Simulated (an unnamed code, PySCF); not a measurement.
Gas-phase reaction R1 + R2 → P1, each structure at its B3LYP-D3(BJ)/def2-TZVP stationary point, reached from a drawn start (curvature not checked).
R1, FH5OSi (SMILES F[SiH3].O) (charge 0, multiplicity 1):
```csv
atom,x (Å),y (Å),z (Å)
Si,-0.0199,-0.0561,1.0807
F,0.0806,-0.1248,2.6935
H,1.3738,-0.0393,0.5933
H,-0.7395,1.1922,0.7703
H,-0.7475,-1.2682,0.6648
O,-0.2568,0.0690,-1.6619
H,0.1140,0.8794,-2.0276
H,0.1953,-0.6522,-2.1131
```
P1, FH7O2Si (SMILES F[SiH3].O.O) (charge 0, multiplicity 1, Z-matrix in Å and degrees):
```
O
H 1 0.9623
H 1 0.9758 2 106.32
O 3 1.8488 1 163.69 2 -132.84
H 4 0.9635 3 118.33 1 -109.55
H 4 0.9653 5 105.90 3 -111.29
H 6 2.2544 4 123.83 5 115.22
Si 7 1.4794 6 139.17 4 50.75
F 8 1.6228 7 103.66 6 137.18
H 8 1.4700 7 113.91 6 -108.95
H 8 1.4743 10 114.75 9 114.49
```
R2, H2O (SMILES O) (charge 0, multiplicity 1):
```xyz
3

O      0.00000     0.00000     0.38961
H      0.00000     0.76499    -0.19486
H      0.00000    -0.76499    -0.19486
```

P less R. No zero-point or thermal terms. One arrangement of each flexible species, with no search for the lowest. No counterpoise correction.

Frozen-core correlation throughout. CBS: X⁻³ extrapolation of the correlation energy, Hartree–Fock from the larger set.

Run with the unnamed code with Gaussian orbitals; PySCF for the D3/D4 terms. Each number belongs to the level named beside it.

The comparison value is -6.90 kcal/mol (MP2/CBS(aug-cc-pV(T+d)Z, aug-cc-pV(Q+d)Z) + ΔCCSD(T)/aug-cc-pV(T+d)Z). It is a level with limits of its own, not the exact answer.

Order these levels by how close they come to the comparison value for the reaction energy, closest first: PBE0/def2-TZVPPD, r2SCAN-D3(BJ)/def2-TZVPPD, PBE-D3(BJ)/def2-TZVPPD. Give each level's value less the comparison value.

PBE0/def2-TZVPPD (0.20 kcal/mol), r2SCAN-D3(BJ)/def2-TZVPPD (-0.69 kcal/mol), PBE-D3(BJ)/def2-TZVPPD (-1.05 kcal/mol)
